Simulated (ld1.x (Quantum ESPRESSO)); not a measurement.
**LDA (PZ) PAW dataset for H, non-relativistic all-electron reference.**

- Element: hydrogen
- Generator: ld1.x (Quantum ESPRESSO) 7.5
- Type: PAW
- Functional: LDA (PZ)
- Relativity: non-relativistic
- Frozen core: none
- Valence charge: 1
- Reference configuration: 1s1
- Partial waves: 1s (bound): rcut 1.20, rcutus 1.35 bohr; 1s channel at 0.1 Ry: rcut 1.20, rcutus 1.35 bohr
- Local potential: all-electron potential smoothed inside 1.00 bohr (lloc = -2)
- Core correction: none
- Augmentation charge: PSQ, inside the norm-conserving radii

All-electron outer shells of the reference configuration (LDA (PZ), non-relativistic, ld1.x):

| shell | level (eV) | outermost node (bohr) | outermost maximum (bohr) |
| --- | --- | --- | --- |
| 1s | -6.36 | – | 1.05 |

(1) Estimate the cutoffs (Ry, on a coarse ladder) from which the occupation-weighted sum of valence levels, in a spherical-Bessel basis at the reference potential, stays within 10 and 1 mRy of its value at 400 Ry.

(2) What does a ghost test show?

(3) Is the overlap operator S = 1 + Σ q|β⟩⟨β| positive definite (Bessel basis up to 400 Ry)?

Answers

(1) 12 Ry and 21 Ry.

(2) No extra level below or beside the all-electron valence levels (s, p, d, f tested).

(3) Yes: its lowest eigenvalue is 0.99 (s channel).

The calculation behind this took 0.36 s on one thread (processor not recorded).
